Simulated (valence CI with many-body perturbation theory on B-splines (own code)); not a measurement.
Values are calculated unless marked as measured or tabulated.
Sensitivity of CI+MBPT for Yb55+

Level of theory: relativistic CI+MBPT: five valence electrons over a frozen Dirac-Fock core [Ne], radial functions for each j: 6 s, 6 p, 5 d, 3 f, 1 g, with the one-electron correlation potential Σ1 (screened to all orders), the two-electron term Σ2, the three-electron term Σ3, Breit, model QED; selected single and double excitations, second order for the rest, scaled by the run's own slope (own B-spline code, finite nucleus).

The last digits are not significant, and no measured levels were compared; by estimate large intervals hold to a few tenths of a per cent, small ones and those within an open d or f shell to about a per cent. Among the levels kept, up to 680 cm⁻¹ of a level comes from second order outside the variational space, and about a tenth of that is noise between levels of different J, which matters for small intervals.

The reference run has the lowest level (3s^2 3p1/2^2 3p3/2) J=3/2 and an ionisation energy of 5341.69 eV. Its largest variational space holds 10000 state functions.

Levels are named by their leading jj configuration (3d3/2^4 stands for four electrons in 3d with j = 3/2), which in mixed levels can hold well under half, so a name can repeat and another be missing. Letters in brackets count levels of one name in rising energy.

Changed runs:
A. Breit term on → off; screening of Σ1 on → off
B. three-electron term on → off
C. size limit of the variational space 10000 → 3000; second order for the rest on → off
D. box radius (bohr) 1.5051 → 0.24 (bad on purpose)

Excitation energies of the reference run in cm⁻¹, and shifts in cm⁻¹:

```csv
Level,Reference,A,B,C
(3s^2 3p1/2^2 3d3/2) J=3/2,1724090,+5835,+1090,+1007
(3s^2 3p1/2 3p3/2^2) J=3/2,2092400,+26611,-203,+370
(3s^2 3p1/2 3p3/2^2) J=5/2,2182260,+30745,+23,+251
(3s^2 3p1/2 3p3/2^2) J=1/2,2297290,+25584,+268,-529
(3s^2 3p1/2^2 3d5/2) J=5/2,2323690,+21498,+1519,+1476
(3s 3p1/2^2 3p3/2^2) J=5/2,3380930,+6365,-917,+2155
(3s 3p1/2^2 3p3/2^2) J=3/2,3607980,+10347,-570,+1945
(3s 3p1/2^2 3p3/2^2) J=1/2,3617650,+4020,-576,+201
(3s^2 3p1/2 3p3/2 3d3/2) J=5/2 [a],3799090,+36807,+640,+2674
(3s^2 3p1/2 3p3/2 3d3/2) J=1/2 [a],3822590,+31568,+672,+197
(3s^2 3p1/2 3p3/2 3d3/2) J=3/2 [a],3822970,+32841,+682,+1877
(3s^2 3p1/2 3p3/2 3d3/2) J=7/2,3891920,+41320,+993,+2023
Ionisation energy (eV),5341.69,+4.31,+0.46,-0.12
```

Run D: It gave no result. The program said: "need at least one array to concatenate".

Timing: 4 timed runs behind this (1 unconverged or failed) lasted 2.1 to 13 s of wall time each, on one thread of Intel Xeon 6975P-C (Granite Rapids). The hosts were shared with other jobs, which can slow a run.
